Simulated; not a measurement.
Harmonic frequencies (cm⁻¹) at PBE0-D4/def2-TZVP from the program: 153, 287, 322, 443, 453, 517, 678, 699, 773, 817, 884, 988, 1082, 1121, 1218, 1377, 1432, 1489, 1637, 1694, 1746, 3043, 3165, 3185, 3282, 3604, 3716.

Each molecule was computed in one conformer, which needn't be the lowest.

Which molecule is it?
A. `CB(O)C(=N)S`
B. `C=NC(=C)N`
C. `N=C1CC1N`
D. `CC1N=C1N`

B.

Wall-clock times of runs on species here: PBE0-D4/def2-TZVP vibrational analysis (4 runs), 93 s to 3 min each. They ran on 4 threads of various AMD EPYC and Arm Neoverse processors (where recorded). Some shared hosts; development build.
